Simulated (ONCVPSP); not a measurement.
Pseudopotential generation for Es (Z = 99): ONCV, LDA (Perdew-Wang 92), scalar-relativistic.

ONCVPSP 4.0.1 input, shortened (lines: element, Z, core and valence counts, functional; n l f; lmax; l rc ep ncon nbas qcut; lloc lpopt rc5 dvloc0; l nproj debl; icmod fcfact rcfact), LDA (Perdew-Wang 92), scalar-relativistic:

```
  Es 99.00   13    5  -001012      upf
    1    0    2.00
    2    0    2.00
    2    1    6.00
    3    0    2.00
    3    1    6.00
    3    2   10.00
    4    0    2.00
    4    1    6.00
    4    2   10.00
    4    3   14.00
    5    0    2.00
    5    1    6.00
    5    2   10.00
    5    3   10.50
    6    0    2.00
    6    1    6.00
    6    2    0.50
    7    0    2.00
    3
    0    2.14    0.00    4    8    5.90
    1    2.48    0.00    4    8    5.60
    2    3.38    0.00    3    7    3.70
    3    1.52    0.00    4    9   12.70
    3    5    1.52    0.00
    0    3    1.90
    1    2    3.60
    2    2    3.70
    3    0    0.60
    0    0.00    0.00
```

Task: Does the generator finish with these settings?

Result: Yes, a potential is produced and its reference levels are reproduced.

Task: Estimate the cutoffs (Ha) at which the residual kinetic energy of the hardest occupied pseudo-wave falls to 1 and 0.1 mHa per electron.

Result: 58 Ha and 65 Ha.

Task: Does the potential have ghost states?

Result: Ghosts flagged at negative energy: s at -138.3 eV, d at -169.7 eV, p at -10.7 eV; no localised positive-energy state flagged. A true bound ghost makes a file unfit for plane-wave use.

Task: Which valence shell sets the plane-wave cutoff?

Result: 5f: 58 Ha for 1 mHa per electron, against 12 Ha for 6s.

Its largest configuration-test error is -33 meV (5f11 6s2 6p6 6d0 7s1). 2 of 4 tests not solved or not reliable.

Cost: the ONCVPSP run behind this took 4.8 s (wall time) on one thread (processor not recorded).
